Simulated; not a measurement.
The numbers below are computed, except where a source is named.
Exchange energies: the exact (Fock) value of the Kohn-Sham orbitals and density-functional approximations, in hartree. Species: N3+ [He] 2s2; Ag [Kr] 4d10 5s1; N [He] 2s2 2p3; Hs+ [Rn] 5f14 6d5 7s2. Level of theory: non-relativistic Kohn-Sham, PBE, spin-polarised, spherical densities, point nucleus (a radial shooting solver on a logarithmic mesh with Libxc functionals). Every spin shell is full or empty, so the densities are truly spherical. Functionals are evaluated on that one density, not self-consistently.

| functional | N3+ | Ag | N | Hs+ |
|---|---|---|---|---|
| exact | -5.12570 | -143.872 | -6.57138 | -561.114 |
| LDA | -4.4721 | -136.78 | -5.8791 | -542.47 |
| PBE | -5.0776 | -143.32 | -6.5301 | -559.22 |
| RPBE | -5.1568 | -143.61 | -6.6025 | -559.74 |
| PW86 | -5.1639 | -143.71 | -6.6246 | -558.35 |
| OPTX | -5.1257 | -145.61 | -6.5757 | -573.63 |
| AM05 | -4.6100 | -137.28 | -6.0048 | -543.30 |
| SOGGA | -4.8501 | -140.59 | -6.2789 | -552.12 |
| EV93 | -5.3607 | -143.57 | -6.7832 | -557.82 |
| TPSS | -5.1522 | -143.56 | -6.6046 | -558.29 |
| SCAN | -5.1083 | -144.18 | -6.5817 | -560.91 |
| MS2 | -5.1549 | -143.11 | -6.6045 | -557.23 |
| TASK | -4.9790 | -140.63 | -6.4065 | -552.00 |
| MVS | -5.0955 | -144.01 | -6.5637 | -561.20 |

Run times: 4 timed runs behind this took 0.09 to 0.39 s of wall time each, on one thread (processor not recorded).
